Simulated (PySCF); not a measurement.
Isomers of C3H7BO2, mass 86.054 u with the commonest isotopes. Level of theory: PBE0-D3(BJ)/def2-SVP geometry optimisation, gas phase (PySCF). One conformer each, none proved a minimum here; rigid rotors.

Problem. Order these by out-of-plane moment Σ m c² = (Ia + Ib − Ic)/2, smallest first.
A. `C[C@@H]1COBO1`
B. `[OH:1][B:2]([OH:3])[CH:4]1[CH2:5][CH2:6]1` with H–O1–B2–O3 0°, O1–B2–O3–H 180°, O1–B2–C4–C5 34°
C. `CB1OCCO1`
D. `[BH:1]1[O:2][CH2:3][CH2:4][CH2:5][O:6]1` with O6–B1–O2–C3 0°, B1–O2–C3–C4 -27°, O2–C3–C4–C5 52°, C3–C4–C5–O6 -52°

Solution. C (4.77 u·Å²), D (8.27 u·Å²), A (10.96 u·Å²), B (19.63 u·Å²).

Problem. Order these by rotational constant B, smallest first.
A. `CB1OCCO1`
B. `[OH:1][B:2]([OH:3])[CH:4]1[CH2:5][CH2:6]1` with H–O1–B2–O3 0°, O1–B2–O3–H 180°, O1–B2–C4–C5 34° (cyclopropylboronic acid)
C. `C[C@@H]1COBO1`
D. `[BH:1]1[O:2][CH2:3][CH2:4][CH2:5][O:6]1` with O6–B1–O2–C3 0°, B1–O2–C3–C4 -27°, O2–C3–C4–C5 52°, C3–C4–C5–O6 -52°

Solution. B (2500 MHz), A (3225 MHz), C (3513 MHz), D (4872 MHz).

Problem. Order these by radius of gyration √(Σ m r²/M), largest first.
A. `[OH:1][B:2]([OH:3])[CH:4]1[CH2:5][CH2:6]1` with H–O1–B2–O3 0°, O1–B2–O3–H 180°, O1–B2–C4–C5 34°
B. `CB1OCCO1`
C. `[BH:1]1[O:2][CH2:3][CH2:4][CH2:5][O:6]1` with O6–B1–O2–C3 0°, B1–O2–C3–C4 -27°, O2–C3–C4–C5 52°, C3–C4–C5–O6 -52°
D. `C[C@@H]1COBO1`

Solution. A (1.726 Å), B (1.598 Å), D (1.542 Å), C (1.492 Å).

```tsv
SMILES	point group	Ia (u·Å²)	Ib (u·Å²)	Ic (u·Å²)	κ	μa (D)	μb (D)	μc (D)
CB1OCCO1	near Cs	67.90	156.72	215.08	-0.66	1.72	0.03	0.07
B1OCCCO1	Cs	96.18	103.73	183.38	0.69	0.02	3.12	0.37
C[C@@H]1COBO1	C1	71.58	143.87	193.53	-0.59	1.96	1.51	0.46
OB(O)C1CC1	Cs	73.71	202.15	236.60	-0.85	0.38	1.31	0.00
```

Run times: 4 timed runs behind this (PBE0-D3(BJ)/def2-SVP geometry optimisation; inputs of 13 atoms) took 19 to 52 s of wall time each, on one thread of various Arm Neoverse and Intel Xeon processors (where recorded). Some hosts were shared, so the times are rough.
